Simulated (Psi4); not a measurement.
H$_{8}$Ga$_{2}$N$_{2}$, singlet, geometry from GFN2-xTB (such geometries of metal compounds can be far from the true shape); Psi4 with REVPBE/6-31G*.

Psi4 was given this input:
```
memory 2 GB

molecule mol {
0 1
  Ga    1.433257   -0.049141   -0.012427
  Ga   -1.433306    0.049058    0.004694
  N     0.048927    1.428563   -0.001842
  H     0.065426    2.051404   -0.811816
  H     0.074824    2.042069    0.815184
  H     2.195824   -0.060525    1.328230
  H     2.146227   -0.088494   -1.379180
  N    -0.048752   -1.428266    0.029461
  H    -0.075434   -2.068357   -0.766675
  H    -0.064204   -2.024080    0.859737
  H    -2.178815    0.089336    1.354358
  H    -2.163554    0.059145   -1.353439
}

set basis 6-31g*
set reference rks
set scf_type pk
set puream true
set d_convergence 1e-8
set dft_radial_points 99
set dft_spherical_points 590

energy('revpbe')
print_variables()
```

The log (banner, timings and long lists left out):

```
   => Loading Basis Set <=

    Name: 6-31G*
    Role: ORBITAL
    Keyword: BASIS

         ---------------------------------------------------------
                                   SCF
               by Justin Turney, Rob Parrish, Andy Simmonett
                          and Daniel G. A. Smith
                              RKS Reference
         ---------------------------------------------------------

  ==> Geometry <==

    Molecular point group: c1
    Full point group: C1

    Geometry (in Angstrom), charge = 0, multiplicity = 1:

       Center              X                  Y                   Z               Mass
    ------------   -----------------  -----------------  -----------------  -----------------
         GA           1.433260625316    -0.049134905167    -0.011854963747    68.925573500000
         GA          -1.433302374684     0.049064094833     0.005266036253    68.925573500000
         N            0.048930625316     1.428569094833    -0.001269963747    14.003074004430
         H            0.065429625316     2.051410094833    -0.811243963747     1.007825032230
         H            0.074827625316     2.042075094833     0.815756036253     1.007825032230
         H            2.195827625316    -0.060518905167     1.328802036253     1.007825032230
         H            2.146230625316    -0.088487905167    -1.378607963747     1.007825032230
         N           -0.048748374684    -1.428259905167     0.030033036253    14.003074004430
         H           -0.075430374684    -2.068350905167    -0.766102963747     1.007825032230
         H           -0.064200374684    -2.024073905167     0.860309036253     1.007825032230
         H           -2.178811374684     0.089342094833     1.354930036253     1.007825032230
         H           -2.163550374684     0.059151094833    -1.352866963747     1.007825032230

  Running in c1 symmetry.

  Rotational constants: A =      0.20023  B =      0.05392  C =      0.04475 [cm^-1]
  Rotational constants: A =   6002.86640  B =   1616.57613  C =   1341.67309 [MHz]
  Nuclear repulsion =  555.992654160215920

  Charge       = 0
  Multiplicity = 1
  Electrons    = 84
  Nalpha       = 42
  Nbeta        = 42

  ==> Algorithm <==

  SCF Algorithm Type is PK.
  DIIS enabled.
  MOM disabled.
  Fractional occupation disabled.
  Guess Type is SAD.
  Energy threshold   = 1.00e-06
  Density threshold  = 1.00e-08
  Integral threshold = 1.00e-12

  ==> Primary Basis <==

  Basis Set: 6-31G*
    Blend: 6-31G*
    Number of shells: 52
    Number of basis functions: 108
    Number of Cartesian functions: 116
    Spherical Harmonics?: true
    Max angular momentum: 2

  ==> DFT Potential <==

   => LibXC <=

    Version 7.1.2
    S. Lehtola, C. Steigemann, M. J. T. Oliveira, and M. A. L. Marques,  SoftwareX 7, 1–5 (2018) (10.1016/j.softx.2017.11.002)

   => Composite Functional: REVPBE <=

    revPBE GGA Exchange-Correlation Functional

    Y. Zhang and W. Yang, Phys. Rev. Lett. 80, 890, 1998

    Deriv               =              1
    GGA                 =           TRUE
    Meta                =          FALSE

    Exchange Hybrid     =          FALSE
    MP2 Hybrid          =          FALSE

   => Exchange Functionals <=

    1.0000   XC_GGA_X_PBE_R

   => Correlation Functionals <=

    1.0000     XC_GGA_C_PBE

   => LibXC Density Thresholds  <==

    XC_GGA_C_PBE:  1.00E-12
    XC_GGA_X_PBE_R:  1.00E-15

   => Molecular Quadrature <=

    Radial Scheme          =       TREUTLER
    Pruning Scheme         =           NONE
    Nuclear Scheme         =       TREUTLER

    Blocking Scheme        =         OCTREE
    BS radius alpha        =              1
    Pruning alpha          =              1
    Radial Points          =             99
    Spherical Points       =            590
    Total Points           =         659391
    Total Blocks           =           4703
    Max Points             =            256
    Max Functions          =            102
    Weights Tolerance      =       1.00E-15

  ==> Integral Setup <==

  Using in-core PK algorithm.
   Calculation information:
      Number of atoms:                  12
      Number of AO shells:              52
      Number of primitives:            148
      Number of atomic orbitals:       116
      Number of basis functions:       108

      Integral cutoff                 1.00e-12
      Number of threads:                 1

  Performing in-core PK
  Using 34650882 doubles for integral storage.
  We computed 840542 shell quartets total.
  Whereas there are 950131 unique shell quartets.

  ==> DiskJK: Disk-Based J/K Matrices <==

    J tasked:                  Yes
    K tasked:                   No
    wK tasked:                  No
    Schwarz Cutoff:          1E-12

  Minimum eigenvalue in the overlap matrix is 1.1182914356E-02.
  Reciprocal condition number of the overlap matrix is 2.0239629108E-03.
    Using symmetric orthogonalization.

  ==> Pre-Iterations <==

  SCF Guess: Superposition of Atomic Densities via on-the-fly atomic UHF (no occupation information).

   -------------------------
    Irrep   Nso     Nmo
   -------------------------
     A        108     108
   -------------------------
    Total     108     108
   -------------------------

  ==> Iterations <==

                        Total Energy        Delta E     RMS |[F,P]|

   @RKS iter SAD: -3956.91525207876384   -3.95692e+03   0.00000e+00
   @RKS iter   1: -3958.74761422072379   -1.83236e+00   4.09371e-02 ADIIS/DIIS
   @RKS iter   2: -3850.36604348830269    1.08382e+02   9.87225e-02 ADIIS/DIIS
   @RKS iter   3: -3958.28993018243318   -1.07924e+02   4.96552e-02 ADIIS/DIIS
   @RKS iter   4: -3963.16210464276082   -4.87217e+00   2.59202e-03 ADIIS/DIIS
   @RKS iter   5: -3963.10995708149949    5.21476e-02   4.21471e-03 ADIIS/DIIS
   @RKS iter   6: -3963.20243718252004   -9.24801e-02   6.95953e-04 ADIIS/DIIS
   @RKS iter   7: -3963.20436925741251   -1.93207e-03   5.32883e-05 DIIS
   @RKS iter   8: -3963.20438315952379   -1.39021e-05   1.22677e-05 DIIS
   @RKS iter   9: -3963.20438446771595   -1.30819e-06   1.29859e-06 DIIS
   @RKS iter  10: -3963.20438448069945   -1.29835e-08   2.15310e-07 DIIS
   @RKS iter  11: -3963.20438448113691   -4.37467e-10   4.98496e-08 DIIS
   @RKS iter  12: -3963.20438448115556   -1.86446e-11   6.09876e-09 DIIS
  Energy and wave function converged.

  ==> Post-Iterations <==

   Electrons on quadrature grid:
      Ntotal   =   83.9999944471 ; deviation = -5.553e-06

    Orbital Energies [Eh]
    ---------------------

    Doubly Occupied:

[...]
    Virtual:

[...]
    Final Occupation by Irrep:
              A
    DOCC [    42 ]
    NA   [    42 ]
    NB   [    42 ]

  @RKS Final Energy: -3963.20438448115556

   => Energetics <=

    Nuclear Repulsion Energy =            555.9926541602159205
    One-Electron Energy =               -6629.9620380402475348
    Two-Electron Energy =                2277.3050725529778902
    DFT Exchange-Correlation Energy =    -166.5400731541022310
    Empirical Dispersion Energy =           0.0000000000000000
    VV10 Nonlocal Energy =                  0.0000000000000000
    Total Energy =                      -3963.2043844811555573

Computation Completed

Properties will be evaluated at   0.000000,   0.000000,   0.000000 [a0]

Properties computed using the SCF density matrix

 Multipole Moments:

 ------------------------------------------------------------------------------------
     Multipole            Electronic (a.u.)      Nuclear  (a.u.)        Total (a.u.)
 ------------------------------------------------------------------------------------

 L = 1.  Multiply by 2.5417464519 to convert [e a0] to [Debye]
 Dipole X            :         -0.0004167            0.0005755            0.0001588
 Dipole Y            :         -0.0007072            0.0009750            0.0002678
 Dipole Z            :         -0.0659217            0.0908203            0.0248987
 Magnitude           :                                                    0.0249006

 ------------------------------------------------------------------------------------

  Variable Map:
  ----------------------------------------------------------------------------
[...]
  Array Variable Map:
  ----------------------------------------------------------------------------
[...]
[...]
```
